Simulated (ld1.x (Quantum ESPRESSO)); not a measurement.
**Configuration tests for Np (TM semilocal)**

```json
{
 "Element": "Np",
 "Generator": "ld1.x (Quantum ESPRESSO) 7.5",
 "Type": "norm-conserving Troullier–Martins (semilocal form)",
 "Functional": "PBEsol",
 "Relativity": "scalar-relativistic",
 "Frozen core": "[Rn]",
 "Valence charge": "7",
 "Reference configuration": "5f4 6d1 7s2 7p0",
 "Partial waves": "7s (bound): rc 2.70 bohr; 7p (bound, empty): rc 3.10 bohr; 5f (bound): rc 1.15 bohr; 6d (bound): rc 2.85 bohr",
 "Local potential": "the d channel",
 "Core correction": "a·sin(br)/r model core inside 0.90 bohr"
}
```

Energies are relative to the spin-unpolarised reference configuration 5f4 6d1 7s2 7p0; without spin polarisation the order of configurations can differ from experiment.

Give the all-electron excitation energy and the error of the potential for: 5f4 6d1 7s1 7p0; 5f4 6d1 7s0 7p0; 5f4 6d0 7s0 7p0; 5f3 6d2 7s2 7p0; 5f4 6d0 7s2 7p1; 5f4 6d0 7s2 7p0; 5f4 6d1 7s0 7p2.

```tsv
valence configuration	charge	ΔE all-electron (eV)	error AE − PS (meV)
5f4 6d1 7s1 7p0	+1	6.855	-7.9
5f4 6d1 7s0 7p0	+2	19.092	-66
5f4 6d0 7s0 7p0	+3	37.408	-324
5f3 6d2 7s2 7p0	0	3.239	-268
5f4 6d0 7s2 7p1	0	1.597	+4.6
5f4 6d0 7s2 7p0	+1	5.414	-16
5f4 6d1 7s0 7p2	0	6.827	+3.5
```

These tests converged, but a pseudo level misses the all-electron one widely, so the file describes the atom poorly there or has found another state: 5f4 6d0 7s0 7p0: empty 7p by 4.6 eV.

Time and hardware: the run behind this took 1.7 s on one thread (processor not recorded).
